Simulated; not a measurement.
Reactions of `CBBC`.

Computed with an electronic-structure code on PBE0-D4/def2-TZVP structures; ΔE is electronic, products minus reactants. CBS: MP2 limit from def2 TZ/QZ plus the TZ coupled-cluster correction, frozen cores. This one scheme is used for every species. Functionals use def2-TZVPP. Elements past krypton have def2 core potentials. For Br, Ge, I, Se outer-core shells are correlated without core-valence functions, which leaves a few kJ/mol of doubt a bond. Scalar relativity is left out up to krypton. Each species was taken in one conformer, which may not be the lowest. Close contacts that the SMILES don't draw, and that count in the energies: Se···B 2.35 Å in `CBC[SeH]`.

```json
{"reaction": "`CBBC` + `[AlH2][SiH2][SiH3]` → `CB[SiH2][SiH2][AlH2]` + `BC`", "CCSD(T)/CBS(def2) (kcal/mol)": "-0.7"}
{"reaction": "`CBBC` + `NCS` → `CBSCN` + `BC`", "CCSD(T)/CBS(def2) (kcal/mol)": "?"}
{"reaction": "`CBBC` + `F[SiH]1[CH2][GeH2]1` → `CBBF` + `C[SiH]1[CH2][GeH2]1`", "CCSD(T)/CBS(def2) (kcal/mol)": "-1.3"}
{"reaction": "`CBBC` + `NC=[Se]` → `CBNC=[Se]` + `BC`", "CCSD(T)/CBS(def2) (kcal/mol)": "-31.9"}
{"reaction": "`CBBC` + `COC[SeH]` → `CBC[SeH]` + `CBOC`", "CCSD(T)/CBS(def2) (kcal/mol)": "?"}
{"reaction": "`CBBC` + CH₃OH → `CBCO` + `BC`", "CCSD(T)/CBS(def2) (kcal/mol)": "-3.5"}
{"reaction": "`CBBC` + `CBF` → `CBB(C)F` + `BC`", "CCSD(T)/CBS(def2) (kcal/mol)": "4.1"}
{"reaction": "`CBBC` + HI → `CBI` + `BC`", "CCSD(T)/CBS(def2) (kcal/mol)": "-22.5"}
{"reaction": "`CBBC` + `CB(S)Br` → `CSB(C)Br` + `BBC`", "CCSD(T)/CBS(def2) (kcal/mol)": "?"}
{"reaction": "`CBBC` + `CC(N)S` → `CSC(C)N` + `BBC`", "CCSD(T)/CBS(def2) (kcal/mol)": "8.7"}
```

Question: Fill in the missing values. (An estimate is asked.)

Answer: the program gave: `CBBC` + `NCS` → `CBSCN` + `BC`: -30.6 kcal/mol; `CBBC` + `COC[SeH]` → `CBC[SeH]` + `CBOC`: -64.1 kcal/mol; `CBBC` + `CB(S)Br` → `CSB(C)Br` + `BBC`: +10.7 kcal/mol.

Largest T1 diagnostic: 0.017, for `CBNC=[Se]`.

Wall-clock times of runs on species here (2 to 15 atoms): PBE0-D4/def2-TZVPP single point (25 runs), 0.35 to 6 s each on 2 to 4 threads; CCSD(T)/def2-TZVPP single point (25 runs), 0.8 s to 20 min each on 2 to 4 threads, plus one NVIDIA H100 GPU for one of the runs. They ran on various AMD EPYC, Arm Neoverse and Intel Xeon processors (where recorded). Some hosts and some GPUs were shared, so the times are rough. The program was a development build.
